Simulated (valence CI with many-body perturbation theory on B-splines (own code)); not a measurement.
## E1 line list for Ds XXX

Method: configuration interaction combined with many-body perturbation theory (CI+MBPT): three valence electrons over a frozen Dirac-Fock core [Xe] 4f14 5d10, a basis of 7 s, 7 p, 7 d, 7 f, 4 g, 2 h functions for each j, with the one-electron correlation potential Σ1 (screened to all orders), the two-electron term Σ2, the three-electron term Σ3, Breit, model QED; selected single and double excitations, second order for the rest, scaled by the run's own slope (own B-spline code, finite nucleus).

No measured spectrum was set against this ion. As an estimate, large intervals hold to a few tenths of a per cent, small ones and those within an open d or f shell to about a per cent. Excitations out of the core, of the other parity, are not computed and may begin above about 154 eV (a cautious bound); beyond it only levels of the ground parity were kept, without lifetimes. The start configuration was taken from a lighter ion of the sequence.

Lines 1 to 50 of 569 in falling wavelength, among levels below 153.69 eV, chosen from the strongest by gf and those to the six lowest levels. Wavelengths and rates use the calculated energies. Electric multipoles are in the length gauge, E1 and E2 with the static RPA response of the core. Weak lines are less certain than strong ones. Lines between different terms over intervals too small for the method are left out, as are lines whose strength nearly cancels. The highest levels of a list are the least certain. Branching is blank where the lifetime is uncertain.

Levels are named by their leading jj configuration (3d3/2^4 stands for four electrons in 3d with j = 3/2), which in mixed levels can hold well under half, so a name can repeat and another be missing. Letters in brackets count levels of one name in rising energy.

```
λ vac (Å)                          Upper                        Lower   A (s⁻¹)  log gf  Branch %
     2085             (5f5/2^2 6s) J=3/2              (5f5/2^3) J=5/2  1.31e+04   -4.47      28.3
     1820             (5f5/2^2 6s) J=5/2              (5f5/2^3) J=5/2  2.25e+03   -5.17       2.2
     1554             (5f5/2^2 6s) J=3/2              (5f5/2^3) J=3/2  3.31e+04   -4.32      71.7
     1402             (5f5/2^2 6s) J=5/2              (5f5/2^3) J=3/2  9.80e+04   -3.76      97.2
     1366     (5f5/2 5f7/2 6s) J=7/2 [a]    (5f5/2^2 5f7/2) J=9/2 [a]  6.61e+03   -4.83       8.7
     1356             (5f5/2^2 6s) J=7/2              (5f5/2^3) J=9/2  4.02e+03   -5.05      99.8
     1233     (5f5/2 5f7/2 6s) J=9/2 [b]    (5f5/2^2 5f7/2) J=9/2 [a]  2.40e+04   -4.26      11.4
     1215    (5f5/2 5f7/2 6s) J=11/2 [a]   (5f5/2^2 5f7/2) J=11/2 [a]  6.94e+03   -4.73      35.7
     1205             (5f5/2^2 6s) J=9/2              (5f5/2^3) J=9/2  1.66e+04   -4.44      99.7
     1172     (5f5/2 5f7/2 6s) J=9/2 [a]   (5f5/2^2 5f7/2) J=11/2 [a]  1.20e+04   -4.61      49.8
     1164     (5f5/2 5f7/2 6s) J=7/2 [b]    (5f5/2^2 5f7/2) J=9/2 [a]  5.78e+04   -4.03      16.6
     1127      (5f5/2 5f7/2^2) J=5/2 [b]           (5f5/2^2 6s) J=7/2  1.01e+04   -4.94      18.3
    960.1    (5f5/2 5f7/2 6s) J=11/2 [b]    (5f5/2^2 5f7/2) J=9/2 [a]  3.84e+03   -5.20       2.6
    907.9             (5f5/2^2 6s) J=1/2              (5f5/2^3) J=3/2  2.21e+04   -5.26      77.0
    907.4        (5f5/2 5f7/2 6s) J=13/2   (5f5/2^2 5f7/2) J=11/2 [a]  5.14e+03   -5.05       7.5
    889.8     (5f5/2 5f7/2 6s) J=7/2 [b]              (5f5/2^3) J=5/2  1.52e+04   -4.84       4.4
    846.7      (5f5/2 5f7/2^2) J=7/2 [c]           (5f5/2^2 6s) J=7/2  3.60e+04   -4.51      13.6
    842.5    (5f5/2 5f7/2 6s) J=11/2 [b]   (5f5/2^2 5f7/2) J=11/2 [a]  8.54e+03   -4.96       5.7
    800.0     (5f5/2 5f7/2 6s) J=5/2 [a]              (5f5/2^3) J=3/2  7.42e+04   -4.37      49.9
    788.6     (5f5/2 5f7/2 6s) J=3/2 [a]              (5f5/2^3) J=5/2  9.94e+04   -4.43      54.7
    788.4     (5f5/2 5f7/2 6s) J=5/2 [b]              (5f5/2^3) J=5/2  1.68e+04   -5.03       7.8
    723.5     (5f5/2 5f7/2 6s) J=3/2 [b]              (5f5/2^3) J=5/2  1.57e+05   -4.31      19.1
    718.7             (5f7/2^2 6s) J=9/2    (5f5/2^2 5f7/2) J=9/2 [a]  5.39e+04   -4.38      37.9
    706.7     (5f5/2 5f7/2 6s) J=7/2 [a]              (5f5/2^3) J=9/2  4.71e+04   -4.55      62.0
    669.2     (5f5/2 5f7/2 6s) J=9/2 [b]              (5f5/2^3) J=9/2  1.71e+05   -3.94      81.2
    666.4             (5f7/2^2 6s) J=7/2    (5f5/2^2 5f7/2) J=9/2 [a]  2.16e+05   -3.94      54.6
    648.4     (5f5/2 5f7/2 6s) J=7/2 [b]              (5f5/2^3) J=9/2  2.44e+05   -3.91      70.0
    646.8     (5f5/2 5f7/2 6s) J=3/2 [b]              (5f5/2^3) J=3/2  3.30e+05   -4.08      40.2
    609.4         (5f5/2 5f7/2 6s) J=1/2              (5f5/2^3) J=3/2  3.02e+05   -4.47      37.2
    607.9            (5f7/2^2 6s) J=11/2   (5f5/2^2 5f7/2) J=11/2 [a]  5.24e+04   -4.46      10.8
    579.9    (5f5/2 5f7/2 6s) J=11/2 [b]              (5f5/2^3) J=9/2  2.11e+04   -4.89      14.2
    508.0                (5f7/2^3) J=7/2           (5f5/2^2 6s) J=7/2  4.38e+04   -4.87      10.7
    501.6             (5f7/2^2 6s) J=3/2              (5f5/2^3) J=5/2  3.71e+04   -5.25       3.5
    304.0         (5f5/2 6s 6p1/2) J=7/2              (5f7/2^3) J=5/2  3.09e+08   -1.47       4.1
    298.3         (5f5/2 6s 6p1/2) J=3/2              (5f7/2^3) J=5/2  3.14e+08   -1.78       4.1
    297.1     (5f5/2 6s 6p1/2) J=5/2 [b]              (5f7/2^3) J=5/2  3.43e+08   -1.57       4.2
    292.3  (5f5/2 6p1/2 6p3/2) J=5/2 [a]   (5f5/2 6s 6p3/2) J=3/2 [b]  5.58e+08   -1.37          
    291.4     (5f5/2 6s 6p1/2) J=5/2 [a]           (5f5/2 6s^2) J=5/2  3.48e+08   -1.57      54.6
    290.6     (5f5/2 5f7/2 6p1/2) J=13/2          (5f7/2^2 6s) J=13/2  1.31e+08   -1.63       0.8
    290.5         (5f7/2 6s 6p1/2) J=9/2              (5f7/2^3) J=7/2  1.23e+09   -0.81      16.0
    287.8             (6s 6p1/2^2) J=1/2        (5f7/2^2 6p1/2) J=1/2  1.69e+09   -1.38      11.4
    287.7  (5f5/2 6p1/2 6p3/2) J=5/2 [a]   (5f5/2 6s 6p3/2) J=7/2 [b]  5.64e+08   -1.38          
    286.7             (6s^2 6p1/2) J=1/2           (5f7/2^2 6s) J=1/2  2.04e+09   -1.30      79.8
    286.7         (5f7/2 6s 6p1/2) J=5/2              (5f7/2^3) J=7/2  1.29e+09   -1.02      15.8
    285.8     (5f7/2 6s 6p1/2) J=7/2 [b]              (5f7/2^3) J=7/2  1.38e+09   -0.87      15.6
    284.9  (5f5/2 5f7/2 6p1/2) J=9/2 [a]  (5f5/2 5f7/2 6s) J=11/2 [b]  1.98e+08   -1.62       1.2
    284.4  (5f5/2 5f7/2 6p1/2) J=5/2 [a]   (5f5/2 5f7/2 6s) J=3/2 [b]  3.49e+08   -1.59       2.1
    283.6  (5f5/2 6p1/2 6p3/2) J=3/2 [a]   (5f5/2 6s 6p3/2) J=3/2 [b]  6.96e+08   -1.47          
    279.8     (5f7/2 6s 6p1/2) J=7/2 [a]           (5f7/2 6s^2) J=7/2  4.02e+08   -1.42      65.6
    279.3  (5f5/2 6p1/2 6p3/2) J=7/2 [a]   (5f5/2 6s 6p3/2) J=5/2 [b]  2.28e+09   -0.67
```

**Question.** How does gf follow from A for the line at 1172 Å?

**Answer.** gf = 1.4992 × (2J+1)_upper × A / σ², with σ = 85311 cm⁻¹ and 2J+1 = 10: gf = 2.48e-05.

The calculation behind this needed 95 s on one thread of Intel Xeon at 2.3 GHz. The host was shared, so the time is rough.
